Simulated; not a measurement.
Ga, charge +3, singlet (a state made from the parent by changing its charge); B3LYP/aug-cc-pVDZ.

The input:
Input:
```yaml
crystal:
  periodic: [false, false, false]
  atoms:
    - {symbol: Ga, position_ang: [0.00000000, 0.00000000, 0.00000000]}
basis:
  gaussian:
    orbitals: aug-cc-pVDZ
hamiltonian:
  xc: b3lyp
total_charge: 3
```

### Question
Predict the main parts of the log of this run.

### Answer

```
Functional definition: B3LYP
244 factors; integrals over basis functions are off by at most 6.6e-5 eV
mean field evaluation 1: about -52319.6168 eV, gradient 1.4e0 eV
mean field evaluation 2: about -52319.6194 eV, gradient 4.3e-1 eV
mean field evaluation 4: about -52319.6196 eV, gradient 2.1e-3 eV
mean field evaluation 8: about -52319.6196 eV, gradient 9.5e-6 eV
mean field -52319.61962427 eV, -1922.7105576800 hartree, gradient 9.5e-6 eV, S^2 0.000000; 0 other end points of the search recorded, 0 dependent functions left out
reference -52319.61971931 eV, -1922.7105611727 hartree; 14, 14 occupied and 22, 22 virtual orbitals, 244 factors
Total energy: -52319.61971931 eV, -1922.7105611727 hartree
```
